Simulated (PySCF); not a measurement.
Intended: Cl$_{2}$Mg, charge -1, doublet, at a GFN2-xTB geometry (such geometries of metal compounds can be far from the true shape) (a state made from the parent by changing its charge; the spin is typed, not shown lowest) (in this run its highest filled SCF level lies above zero, so its values depend strongly on the basis, on diffuse functions most of all), M062X/def2-SVP (PySCF).

Input for PySCF:
```python
from pyscf import gto, scf, dft

mol = gto.M(
    atom='''
Mg    0.00000000    0.00000000    0.00000000
Cl    0,00000000    0.00000000    2.32022441
Cl   -0.00000000   -0.00000000   -2.32022441
''',
    basis='def2-svp',
    charge=-1,
    spin=1,
    verbose=5,
)

mf = dft.UKS(mol)
mf.xc = 'm062x'
mf.kernel()
mf.analyze()
```

Output, abridged:

```
                                2.3508376809      0.54352153355
[INPUT] 0    0    [1    /1   ]  0.44605124672        1
[INPUT] 0    0    [1    /1   ]  0.1684885619         1
[INPUT] 1    0    [5    /1   ]  307.66790569      -0.0087801484118
                                72.102015515      -0.063563355471
                                22.532680262      -0.24016428276
                                7.8991765444      -0.47798866557
                                2.8767268321      -0.38515850005
[INPUT] 1    0    [1    /1   ]  0.77459363955        1
[INPUT] 1    0    [1    /1   ]  0.21037699698        1
[INPUT] 2    0    [1    /1   ]  0.65                 1
[INPUT] Mg
[INPUT] 0    0    [5    /1   ]  4953.8339196      -0.0057778967498
                                745.18044154      -0.043124761082
                                169.21604972      -0.19268216987
                                47.300672019      -0.48641439116
                                14.461336973      -0.42550894077
[INPUT] 0    0    [3    /1   ]  24.768174789      0.087956969984
                                2.4940945349      -0.55165058128
                                0.87807584533     -0.53443294833
[INPUT] 0    0    [1    /1   ]  0.087212782497       1
[INPUT] 0    0    [1    /1   ]  0.03359929378        1
[INPUT] 1    0    [5    /1   ]  98.053010494      -0.014480564601
                                22.586932277      -0.095495750787
                                6.8391509842      -0.30787672651
                                2.2332843818      -0.49936292886
                                0.71606599387     -0.31503476213
[INPUT] 1    0    [1    /1   ]  0.18914796195        1
[INPUT] 1    0    [1    /1   ]  0.053768755187       1
[INPUT] 2    0    [1    /1   ]  0.101                1

WARN: Atoms [0 1] have the same coordinates

WARN: Atoms [1 0] have the same coordinates

Traceback (most recent call last):
  File "input.py", line 3, in <module>
  File "site-packages/pyscf/gto/mole.py", line 119, in M
  File "site-packages/pyscf/gto/mole.py", line 2624, in build
  File "site-packages/pyscf/gto/mole.py", line 2854, in dump_input
  File "site-packages/pyscf/gto/mole.py", line 2440, in enuc
  File "site-packages/pyscf/gto/mole.py", line 1545, in classical_coulomb_energy
RuntimeError: Ill geometry
```

Task: Diagnose this run.

Result: A coordinate of atom 2 has a decimal comma. The program stops before any SCF cycle: `RuntimeError: Ill geometry`. Mend: use a decimal point.
```diff
-Cl    0,00000000    0.00000000    2.32022441
+Cl    0.00000000    0.00000000    2.32022441
```
The mended run converges to -1120.25936 Eh.
